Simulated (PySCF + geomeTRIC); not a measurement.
[Hf(N(CH3)2)2(Br)2] (charge 0, multiplicity 1), TPSS-D3(BJ)/def2-SVP (PySCF + geomeTRIC). The run hit its time limit unfinished.

```python
import json, numpy as np
from pyscf import gto, dft
from fastk import lowrank_exchange
atoms = """
Hf    -0.005855    -0.127687     0.265658
N     -0.018484    -2.101080     0.408782
C     -1.250669    -2.740697    -0.021774
C      0.495411    -2.727075     1.613038
H     -1.078166    -3.802933    -0.244676
H     -2.035742    -2.689398     0.754782
H     -1.621988    -2.261833    -0.935715
H     -0.257870    -2.755523     2.421243
H      0.792690    -3.765956     1.412511
H      1.380789    -2.187213     1.968414
N     -1.271437     0.763836     1.502679
C     -1.259658     2.201959     1.265481
C     -0.985666     0.496415     2.902654
H     -2.017846     2.694424     1.888538
H     -0.283724     2.662894     1.519572
H     -1.505875     2.419394     0.219350
H     -0.001774     0.900609     3.211856
H     -1.743974     0.962185     3.546344
H     -1.007388    -0.581678     3.088149
Br     2.211507     0.812336     0.934205
Br    -0.432785     0.637518    -2.079019
"""
def scf(charge, spin, dm0=None):
    mol = gto.M(atom=atoms, basis='def2-svp', ecp={'Hf': 'def2-svp'}, charge=charge, spin=spin, verbose=3, max_memory=10080)
    mf = dft.KS(mol, xc='tpss').density_fit(auxbasis="def2-universal-jkfit")
    mf.disp = 'd3bj'
    mf.grids.level = 3
    mf.conv_tol = 1e-8
    mf.max_cycle = 120
    mf.level_shift = 0.25
    mf.kernel(dm0)
    if not mf.converged:
        mf = mf.newton().run(mf.mo_coeff, mf.mo_occ).undo_soscf()
    return mf
mf = scf(0, 0)
from pyscf.geomopt.geometric_solver import kernel as optimize
path = []
done, mol = optimize(mf, maxsteps=120, assert_convergence=False, callback=lambda env: path.append((env["energy"], bool(env["g_scanner"].converged))))
res = dict(converged=bool(done and path[-1][1]), energy=path[-1][0], path=[e for e, c in path], xyz=mol.atom_coords(unit="Angstrom").tolist(), nao=mol.nao)
json.dump(res, open("result.json", "w"))
```

The last lines of the output:

```
Step   19 : Displace = 3.114e-02/5.901e-02 (rms/max) Trust = 3.000e-01 (=) Grad = 1.002e-03/2.918e-03 (rms/max) E (change) = -5464.7979568901 (-1.437e-04) Quality = 1.288
Step   20 : Displace = 2.231e-02/4.012e-02 (rms/max) Trust = 3.000e-01 (=) Grad = 9.409e-04/2.945e-03 (rms/max) E (change) = -5464.7980566963 (-9.981e-05) Quality = 1.441
Step   21 : Displace = 2.444e-02/4.118e-02 (rms/max) Trust = 3.000e-01 (=) Grad = 8.651e-04/2.558e-03 (rms/max) E (change) = -5464.7981685928 (-1.119e-04) Quality = 1.448
Step   22 : Displace = 2.395e-02/4.363e-02 (rms/max) Trust = 3.000e-01 (=) Grad = 9.416e-04/2.125e-03 (rms/max) E (change) = -5464.7982788438 (-1.103e-04) Quality = 1.472
Step   23 : Displace = 2.623e-02/5.506e-02 (rms/max) Trust = 3.000e-01 (=) Grad = 1.028e-03/2.863e-03 (rms/max) E (change) = -5464.7983846564 (-1.058e-04) Quality = 1.411
Step   24 : Displace = 2.730e-02/6.062e-02 (rms/max) Trust = 3.000e-01 (=) Grad = 9.938e-04/2.171e-03 (rms/max) E (change) = -5464.7984750396 (-9.038e-05) Quality = 1.279
Step   25 : Displace = 2.265e-02/5.045e-02 (rms/max) Trust = 3.000e-01 (=) Grad = 8.404e-04/2.196e-03 (rms/max) E (change) = -5464.7985460415 (-7.100e-05) Quality = 1.310
Step   26 : Displace = 1.504e-02/3.491e-02 (rms/max) Trust = 3.000e-01 (=) Grad = 7.178e-04/2.111e-03 (rms/max) E (change) = -5464.7985970097 (-5.097e-05) Quality = 1.252
Step   27 : Displace = 1.290e-02/2.551e-02 (rms/max) Trust = 3.000e-01 (=) Grad = 5.708e-04/1.511e-03 (rms/max) E (change) = -5464.7986324929 (-3.548e-05) Quality = 1.264
Step   28 : Displace = 8.975e-03/1.924e-02 (rms/max) Trust = 3.000e-01 (=) Grad = 3.989e-04/7.891e-04 (rms/max) E (change) = -5464.7986563187 (-2.383e-05) Quality = 1.137
Step   29 : Displace = 1.025e-02/2.092e-02 (rms/max) Trust = 3.000e-01 (=) Grad = 2.677e-04/4.262e-04 (rms/max) E (change) = -5464.7986725845 (-1.627e-05) Quality = 1.130
Step   30 : Displace = 5.081e-03/1.228e-02 (rms/max) Trust = 3.000e-01 (=) Grad = 3.048e-04/8.662e-04 (rms/max) E (change) = -5464.7986818291 (-9.245e-06) Quality = 1.091
Step   31 : Displace = 4.528e-03/9.932e-03 (rms/max) Trust = 3.000e-01 (=) Grad = 2.575e-04/6.954e-04 (rms/max) E (change) = -5464.7986892319 (-7.403e-06) Quality = 1.240
Step   32 : Displace = 4.218e-03/8.244e-03 (rms/max) Trust = 3.000e-01 (=) Grad = 2.157e-04/4.914e-04 (rms/max) E (change) = -5464.7986956781 (-6.446e-06) Quality = 1.170
```
